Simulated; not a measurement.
Reactions of BFH2S, SMILES `FBS`.

Computed with an electronic-structure code on PBE0-D4/def2-TZVP structures; ΔE is electronic, products minus reactants. CCSD(T)/CBS is the MP2 limit (def2-TZVPP, def2-QZVPP) plus CCSD(T) − MP2 in def2-TZVPP, frozen cores. This one scheme is used for every species. Functionals use def2-TZVPP. For Br outer-core shells are correlated without core-valence functions, which leaves a few kJ/mol of doubt a bond. Scalar relativity is left out up to krypton. One conformer a species, not always the lowest.

```tsv
reaction	CCSD(T)/CBS(def2) (kcal/mol)
`FBS` + `BS` → `BSBS` + H–F	16.3
`FBS` + `CCBr` → `CC(Br)BS` + H–F	27.7
`FBS` + CH₃SH → `CSBS` + H–F	10.0
`FBS` + PH₃ → `PBS` + H–F	?
`FBS` + `OCF` → `FBOCF` + H₂S	-14.2
`FBS` + `CCO` → `CCOBF` + H₂S	-18.2
`FBS` + `C=C(N)[SiH3]` → `C=C([SiH3])NBF` + H₂S	?
```

Problem. Fill in the missing values. (An estimate is asked.)

Solution. Computed: `FBS` + PH₃ → `PBS` + H–F: +24.4 kcal/mol; `FBS` + `C=C(N)[SiH3]` → `C=C([SiH3])NBF` + H₂S: -13.8 kcal/mol.

Largest T1 diagnostic: 0.016, for `PBS`.

Wall times of runs on species here: PBE0-D4/def2-TZVP vibrational analysis (15 runs), 1.2 s to 3.9 min each. They ran on 2 to 4 threads of various AMD EPYC, Arm Neoverse and Intel Xeon processors (where recorded). Some shared hosts; development build.
